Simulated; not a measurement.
Relaxation of C₂H₁₁AlN₂Si (17 atoms, charge 0, multiplicity 1), to a largest force component of 0.015 eV/Å in at most 40 steps.

Theory: RKS PBE-D4/STO-3G.

```xyz
17
Properties=species:S:1:pos:R:3
C -1.431 -1.491 -0.922
Si -0.406 -0.799 0.447
N 0.127 -2.165 1.436
N 1.101 0.078 -0.240
C 0.661 1.374 -0.790
Al 0.715 2.800 0.657
H -0.855 -2.118 -1.578
H -1.828 -0.583 -1.544
H -2.328 -1.992 -0.460
H -1.187 0.122 1.310
H 0.775 -1.765 2.205
H 0.777 -2.756 0.854
H 1.321 -0.493 -1.046
H -0.359 1.381 -1.256
H 1.411 1.679 -1.523
H -0.589 3.665 1.014
H 2.076 3.062 1.476
```

Question: Where does it end, and by what steps?

Answer: It converged. Limits of this set-up: minimal basis. After 19 steps the energy has fallen by 0.979 eV; H17 moved furthest, 1.33 Å.

```
step  energy less start (eV)  largest force component (eV/Å)  accepted
   0                  0.0000                           3.259       yes
   1                 -0.6463                           1.061       yes
   2                 -0.7063                           0.352       yes
   3                 -0.7274                           0.153       yes
   4                 -0.7551                           0.292       yes
   5                 -0.7762                           0.345       yes
   6                 -0.8417                           0.280       yes
   7                 -0.9022                           0.257       yes
   8                 -0.9436                           0.232       yes
   9                 -0.9488                           0.369       yes
  10                 -0.9642                           0.159       yes
  11                 -0.9686                           0.152       yes
  12                 -0.9730                           0.101       yes
  13                 -0.9752                           0.076       yes
  14                 -0.9766                           0.104       yes
  15                 -0.9779                           0.052       yes
  16                 -0.9786                           0.040       yes
  17                 -0.9789                           0.036       yes
  18                 -0.9790                           0.021       yes
  19                 -0.9791                           0.010       yes
```

```xyz
17
Properties=species:S:1:pos:R:3
C -1.637 -1.247 -0.584
Si -0.084 -0.688 0.329
N 0.378 -1.969 1.446
N 1.289 0.037 -0.520
C 1.012 1.489 -0.881
Al 0.114 2.295 0.656
H -1.433 -2.107 -1.244
H -2.042 -0.432 -1.206
H -2.418 -1.548 0.134
H -0.472 0.521 1.143
H 1.407 -1.928 1.676
H 0.221 -2.929 1.038
H 1.589 -0.506 -1.380
H 0.412 1.570 -1.820
H 1.989 1.970 -1.109
H -1.260 2.898 0.455
H 0.916 2.574 1.907
```

Whether the end is a true minimum wasn't checked by a vibrational analysis.

Run time: 82 s on 1 thread of Arm Neoverse V2 (shared host), peak memory 0.16 GiB.
